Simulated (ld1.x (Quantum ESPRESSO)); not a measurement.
**PBE TM dataset for Tc, scalar-relativistic all-electron reference.**

ld1.x (Quantum ESPRESSO) 7.5 was run on this input:

```
&input
   title='Tc', zed=43., rel=1, dft='PBE', iswitch=3,
   config='[Kr] 4d5 5s1 5p1',
   nld=3, rlderiv=2.05, eminld=-8.0, emaxld=5.0, deld=0.04
 /
 &inputp
   pseudotype=2, tm=.true., lloc=0,
   nlcc=.false.,
   file_pseudopw='Tc.UPF', file_wfcaegen='ae.wfc', file_wfcncgen='nc.wfc', file_beta='beta', file_chi='chi'
 /
3
4P  2  1   6.00   0.00  1.30  1.30  0.0
4D  3  2   5.00   0.00  1.90  1.90  0.0
4S  1  0   2.00   0.00  1.15  1.15  0.0
 &test
   configts(1)='4s2 4p6 4d5 5s1 5p1'
 /
```

Command:

```bash
ld1.x < Tc.in > Tc.out
```

Output (shortened: banner, matrices, multipoles, cross overlaps and the repeated all-electron block are left out):

```
Program LD1 v.7.5
     --------------------------- All-electron run ----------------------------

     Tc
     scalar relativistic calculation

     atomic number is 43.00
     dft =PBE   lsd =0 sic =0 latt =0  beta=0.20 tr2=1.0E-14
     Exchange-correlation= PBE
                           (   1   4   3   4   0   0   0)
     mesh =1231 r(mesh) = 100.86670 a.u. xmin = -7.00 dx = 0.01250
     1 Ry =  13.60569312 eV, c = 137.03599908

     n l     nl                  e(Ry)          e(Ha)          e(eV)
     1 0     1S 1( 2.00)     -1533.9327      -766.9664    -20870.2182
     2 0     2S 1( 2.00)      -218.9393      -109.4697     -2978.8215
     2 1     2P 1( 6.00)      -195.9556       -97.9778     -2666.1121
     3 0     3S 1( 2.00)       -38.2256       -19.1128      -520.0856
     3 1     3P 1( 6.00)       -30.6806       -15.3403      -417.4303
     4 0     4S 1( 2.00)        -5.5014        -2.7507       -74.8510
     4 1     4P 1( 6.00)        -3.4411        -1.7205       -46.8181
     3 2     3D 1(10.00)       -18.4724        -9.2362      -251.3293
     4 2     4D 1( 5.00)        -0.5908        -0.2954        -8.0377
     5 0     5S 1( 1.00)        -0.4382        -0.2191        -5.9617
     5 1     5P 1( 1.00)        -0.1542        -0.0771        -2.0973

     final scf error:  2.1E-15 reached in  28 iterations

     Etot =   -8570.913814 Ry,   -4285.456907 Ha, -116613.223141 eV

     Ekin =    8850.184256 Ry,    4425.092128 Ha,  120412.891064 eV
     Encl =  -20651.560754 Ry,  -10325.780377 Ha, -280978.798136 eV
     Eh   =    3486.775633 Ry,    1743.387816 Ha,   47439.999246 eV
     Exc  =    -256.312948 Ry,    -128.156474 Ha,   -3487.315315 eV

     normalization and overlap integrals

     s(1S/1S) =  1.000000  <r> =   0.0343  <r2> =    0.0016  r(max) =   0.0224
     s(2S/2S) =  1.000000  <r> =   0.1496  <r2> =    0.0264  r(max) =   0.1257
     s(2P/2P) =  1.000000  <r> =   0.1304  <r2> =    0.0208  r(max) =   0.1004
     s(3S/3S) =  1.000000  <r> =   0.4154  <r2> =    0.1976  r(max) =   0.3730
     s(3P/3P) =  1.000000  <r> =   0.4163  <r2> =    0.2016  r(max) =   0.3638
     s(4S/4S) =  1.000000  <r> =   1.0576  <r2> =    1.2674  r(max) =   0.9525
     s(4P/4P) =  1.000000  <r> =   1.1719  <r2> =    1.5739  r(max) =   1.0266
     s(3D/3D) =  1.000000  <r> =   0.3990  <r2> =    0.1910  r(max) =   0.3131
     s(4D/4D) =  1.000000  <r> =   1.6975  <r2> =    3.5286  r(max) =   1.2697
     s(5S/5S) =  1.000000  <r> =   3.2260  <r2> =   11.9273  r(max) =   2.6880
     s(5P/5P) =  1.000000  <r> =   4.5199  <r2> =   23.9549  r(max) =   3.5834

     ------------------------ End of All-electron run ------------------------

     --------------------- Generating NC pseudopotential ---------------------

      Generating local pot.: lloc=0, matching radius rcloc =   1.1500

      Wfc   4P  rcut= 1.302  Using Troullier-Martins method

      Wfc   4D  rcut= 1.894  Using Troullier-Martins method

     ------------------- End of pseudopotential generation -------------------

     Computing logarithmic derivative in   2.05458
     Computing logarithmic derivative in   2.05458
     Computing the partial wave expansion
       no projector for channel:   0
     R is outside the sphere for l=    1 j= 0.00
     R is outside the sphere for l=    2 j= 0.00

     ---------------------- Testing the pseudopotential ----------------------

     Tc
     scalar relativistic calculation

     atomic number is 43.00   valence charge is 15.00
     dft =PBE   lsd =0 sic =0 latt =0  beta=0.20 tr2=1.0E-14
     mesh =1231 r(mesh) = 100.86670 xmin = -7.00 dx = 0.01250

     n l     nl             e AE (Ry)        e PS (Ry)    De AE-PS (Ry)
     1 0     4S   1( 2.00)       -5.50145       -5.50152        0.00008
     2 1     4P   1( 6.00)       -3.44107       -3.44111        0.00004
     3 2     4D   1( 5.00)       -0.59076       -0.59076        0.00000
     2 0     5S   1( 1.00)       -0.43818       -0.44560        0.00742  !
     3 1     5P   1( 1.00)       -0.15415       -0.15696        0.00281

     eps = 2.3E-15  iter = 18

     Etot =   -8570.913814 Ry,   -4285.456907 Ha, -116613.223141 eV
     Etotps =  -160.623831 Ry,     -80.311916 Ha,   -2185.398559 eV

     Ekin =      53.570172 Ry,      26.785086 Ha,     728.859327 eV
     Encl =    -324.847201 Ry,    -162.423601 Ha,   -4419.771331 eV
     Ehrt =     130.534430 Ry,      65.267215 Ha,    1776.011395 eV
     Ecxc =     -17.095452 Ry,      -8.547726 Ha,    -232.595470 eV
     Epseu=      -2.785781 Ry,      -1.392890 Ha,     -37.902479 eV

     ---------------------- End of pseudopotential test ----------------------
```

Generation and configuration tests took about 2 s on one core of a shared server CPU.

Transferability test of the new file with ld1.x, input:

```
&input
   title='Tc', zed=43., rel=1, dft='PBE', iswitch=2,
   config='[Kr] 4d5 5s1 5p1'
 /
 &test
   file_pseudo='Tc.UPF', nconf=8,
   configts(1)='4s2 4p6 4d5 5s1 5p1',
   configts(2)='4s2 4p6 4d5 5s2 5p0',
   configts(3)='4s2 4p6 4d5 5s1 5p0',
   configts(4)='4s2 4p6 4d5 5s0 5p0',
   configts(5)='4s2 4p6 4d4 5s2 5p1',
   configts(6)='4s2 4p6 4d6 5s1 5p0',
   configts(7)='4s1 4p6 4d5 5s2 5p0',
   configts(8)='4s2 4p6 4d5.5 5s1.5 5p0'
 /
```

```bash
ld1.x < Tc.test.in > Tc.test.out
```

Pseudopotential blocks of its output, shortened (energy terms left out):

```
     ---------------------- Testing the pseudopotential ----------------------

     n l     nl             e AE (Ry)        e PS (Ry)    De AE-PS (Ry)
     1 0     4S   1( 2.00)       -5.50145       -5.50152        0.00008
     2 1     4P   1( 6.00)       -3.44107       -3.44111        0.00004
     3 2     4D   1( 5.00)       -0.59076       -0.59076        0.00000
     2 0     5S   1( 1.00)       -0.43818       -0.44560        0.00742  !
     3 1     5P   1( 1.00)       -0.15415       -0.15696        0.00281

     eps = 2.2E-15  iter = 18

     Etot =   -8570.913814 Ry,   -4285.456907 Ha, -116613.223141 eV
     Etotps =  -160.623831 Ry,     -80.311916 Ha,   -2185.398559 eV

     ---------------------- End of pseudopotential test ----------------------

          ---------------------- Testing the pseudopotential ----------------------

     n l     nl             e AE (Ry)        e PS (Ry)    De AE-PS (Ry)
     1 0     4S   1( 2.00)       -5.39325       -5.39263       -0.00062
     2 1     4P   1( 6.00)       -3.33261       -3.33214       -0.00048
     3 2     4D   1( 5.00)       -0.48964       -0.48949       -0.00015
     2 0     5S   1( 2.00)       -0.37064       -0.37765        0.00701  !
     3 1     5P   1( 0.00)       -0.10285       -0.10540        0.00254

     eps = 1.9E-15  iter = 16

     Etot =   -8571.189731 Ry,   -4285.594865 Ha, -116616.977176 eV
     Etotps =  -160.904317 Ry,     -80.452158 Ha,   -2189.214754 eV
     dEtot_ae =      -0.275916 Ry
     dEtot_ps =      -0.280485 Ry,   Delta E=       0.004569 Ry

     ---------------------- End of pseudopotential test ----------------------

          ---------------------- Testing the pseudopotential ----------------------

     n l     nl             e AE (Ry)        e PS (Ry)    De AE-PS (Ry)
     1 0     4S   1( 2.00)       -5.94928       -5.95382        0.00454
     2 1     4P   1( 6.00)       -3.88973       -3.89409        0.00437
     3 2     4D   1( 5.00)       -1.03602       -1.03986        0.00384
     2 0     5S   1( 1.00)       -0.83742       -0.84866        0.01124  !
     3 1     5P   1( 0.00)       -0.50476       -0.51116        0.00640  !

     eps = 9.0E-15  iter = 16

     Etot =   -8570.590496 Ry,   -4285.295248 Ha, -116608.824173 eV
     Etotps =  -160.295907 Ry,     -80.147954 Ha,   -2180.936926 eV
     dEtot_ae =       0.323318 Ry
     dEtot_ps =       0.327924 Ry,   Delta E=      -0.004606 Ry

     ---------------------- End of pseudopotential test ----------------------

          ---------------------- Testing the pseudopotential ----------------------

     n l     nl             e AE (Ry)        e PS (Ry)    De AE-PS (Ry)
     1 0     4S   1( 2.00)       -6.58649       -6.59751        0.01102  !
     2 1     4P   1( 6.00)       -4.52668       -4.53701        0.01033  !
     3 2     4D   1( 5.00)       -1.65381       -1.66243        0.00861  !
     2 0     5S   1( 0.00)       -1.35329       -1.36970        0.01640  !
     3 1     5P   1( 0.00)       -0.96265       -0.97407        0.01142  !

     eps = 6.5E-15  iter = 13

     Etot =   -8569.498933 Ry,   -4284.749466 Ha, -116593.972699 eV
     Etotps =  -159.190461 Ry,     -79.595230 Ha,   -2165.896560 eV
     dEtot_ae =       1.414881 Ry
     dEtot_ps =       1.433370 Ry,   Delta E=      -0.018489 Ry

     ---------------------- End of pseudopotential test ----------------------

          ---------------------- Testing the pseudopotential ----------------------

     n l     nl             e AE (Ry)        e PS (Ry)    De AE-PS (Ry)
     1 0     4S   1( 2.00)       -5.75437       -5.74631       -0.00806  !
     2 1     4P   1( 6.00)       -3.67918       -3.67224       -0.00694  !
     3 2     4D   1( 4.00)       -0.77098       -0.76612       -0.00485
     2 0     5S   1( 2.00)       -0.50191       -0.50908        0.00717  !
     3 1     5P   1( 1.00)       -0.18461       -0.18755        0.00294

     eps = 2.8E-15  iter = 20

     Etot =   -8570.704208 Ry,   -4285.352104 Ha, -116610.371296 eV
     Etotps =  -160.423939 Ry,     -80.211969 Ha,   -2182.678878 eV
     dEtot_ae =       0.209607 Ry
     dEtot_ps =       0.199893 Ry,   Delta E=       0.009714 Ry

     ---------------------- End of pseudopotential test ----------------------

          ---------------------- Testing the pseudopotential ----------------------

     n l     nl             e AE (Ry)        e PS (Ry)    De AE-PS (Ry)
     1 0     4S   1( 2.00)       -5.16906       -5.17369        0.00463
     2 1     4P   1( 6.00)       -3.11947       -3.12348        0.00402
     3 2     4D   1( 6.00)       -0.32877       -0.33163        0.00285
     2 0     5S   1( 1.00)       -0.30646       -0.31360        0.00714  !
     3 1     5P   1( 0.00)       -0.07179       -0.07428        0.00249

     eps = 9.6E-15  iter = 21

     Etot =   -8571.258782 Ry,   -4285.629391 Ha, -116617.916660 eV
     Etotps =  -160.967624 Ry,     -80.483812 Ha,   -2190.076101 eV
     dEtot_ae =      -0.344967 Ry
     dEtot_ps =      -0.343793 Ry,   Delta E=      -0.001174 Ry

     ---------------------- End of pseudopotential test ----------------------

          ---------------------- Testing the pseudopotential ----------------------

     n l     nl             e AE (Ry)        e PS (Ry)    De AE-PS (Ry)
     1 0     4S   1( 1.00)       -6.39132       -6.38768       -0.00363
     2 1     4P   1( 6.00)       -4.29784       -4.29467       -0.00318
     3 2     4D   1( 5.00)       -1.33561       -1.33215       -0.00346
     2 0     5S   1( 2.00)       -0.94468       -0.95685        0.01217  !
     3 1     5P   1( 0.00)       -0.57331       -0.58074        0.00743  !

     eps = 6.0E-15  iter = 15

     Etot =   -8565.313905 Ry,   -4282.656952 Ha, -116537.032490 eV
     Etotps =  -155.028595 Ry,     -77.514298 Ha,   -2109.271496 eV
     dEtot_ae =       5.599910 Ry
     dEtot_ps =       5.595236 Ry,   Delta E=       0.004674 Ry

     ---------------------- End of pseudopotential test ----------------------

          ---------------------- Testing the pseudopotential ----------------------

     n l     nl             e AE (Ry)        e PS (Ry)    De AE-PS (Ry)
     1 0     4S   1( 2.00)       -5.27651       -5.27881        0.00230
     2 1     4P   1( 6.00)       -3.22180       -3.22382        0.00203
     3 2     4D   1( 5.50)       -0.40578       -0.40731        0.00154
     2 0     5S   1( 1.50)       -0.33775       -0.34483        0.00708  !
     3 1     5P   1( 0.00)       -0.08682       -0.08933        0.00251

     eps = 1.5E-15  iter = 18

     Etot =   -8571.236354 Ry,   -4285.618177 Ha, -116617.611511 eV
     Etotps =  -160.947707 Ry,     -80.473854 Ha,   -2189.805114 eV
     dEtot_ae =      -0.322539 Ry
     dEtot_ps =      -0.323876 Ry,   Delta E=       0.001337 Ry

     ---------------------- End of pseudopotential test ----------------------
```
